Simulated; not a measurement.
# Which is lower?

The two ends of one reaction step of CH6O3Si, singlet (PBE0-D4/def2-TZVP).

A:

```
atom    x (Å)    y (Å)    z (Å)
 Si1  -0.9286  -0.4633   1.4532
  O2   1.0884  -0.1196   0.4962
  C3   1.0889   0.4129  -0.8271
  H4   1.5676   0.4714   1.0859
  O5  -1.5180   0.9800   0.8659
  O6  -1.3612  -1.4276   0.1430
  H7   0.4460  -0.2386  -1.4161
  H8   0.6870   1.4283  -0.8443
  H9   2.1000   0.3992  -1.2398
 H10  -1.9313   0.9253  -0.0022
 H11  -1.2388  -2.3681   0.2854
```

B:

Si1  (-0.538, -0.193, 0.778)
O2  (0.460, -0.456, -0.491)
C3  (1.310, 0.526, -1.039)
H4  (0.225, 0.407, 1.891)
O5  (-1.740, 0.868, 0.480)
O6  (-1.194, -1.647, 1.130)
H7  (0.741, 1.269, -1.606)
H8  (1.882, 1.046, -0.261)
H9  (2.013, 0.035, -1.713)
H10  (-2.478, 0.563, -0.050)
H11  (-0.681, -2.418, 0.881)
(Å)

Basis: def2-TZVPP; cores frozen in the correlated methods. B3LYP uses VWN-RPA correlation.

(1) Which structure is lower at CCSD(T), and by how much? (To be estimated.)

The T1 diagnostic stays at or below 0.013.

## Answers

(1) Computed: B, by 2.327 eV (electronic energy, against the other). By their contacts, A is a complex of SiH₂O₂ ([OH][Si][OH]) + CH₄O ([CH3][OH]) and B is CH₆O₃Si ([CH3][O][SiH]([OH])[OH]).

All methods give the same order:

| method | E(B) − E(A) (eV) |
| --- | --- |
| SPW92 | -2.120 |
| PBE-D4 | -2.049 |
| BLYP-D4 | -2.038 |
| r2SCAN-D4 | -2.398 |
| B97M-V | -2.321 |
| PBE0-D4 | -2.271 |
| B3LYP-D4 | -2.230 |
| r2SCAN0-D4 | -2.489 |
| BHLYP-D4 | -2.461 |
| CAM-B3LYP-D4 | -2.337 |
| wB97X-V | -2.361 |
| wB97M-V | -2.190 |
| B2PLYP | -2.336 |
| PBE-QIDH | -2.467 |
| RPA on PBE | -2.233 |
| HF | -2.700 |
| MP2 | -2.440 |
| CCSD | -2.383 |
| CCSD(T) | -2.327 |

Labels in which every atom is bracketed show which atoms are joined, not bond orders.

For scale, one of the runs: CCSD(T)/def2-TZVPP, 250 basis functions, launched by `dft run in.yaml --threads 8 --pin off --events-out ev --progress --plain --max-ram 19148MiB`. Time: 21 s of wall clock on 8 CPU threads of an Intel Xeon 6975P-C; the host was shared. Peak host memory: 6.3 GiB.
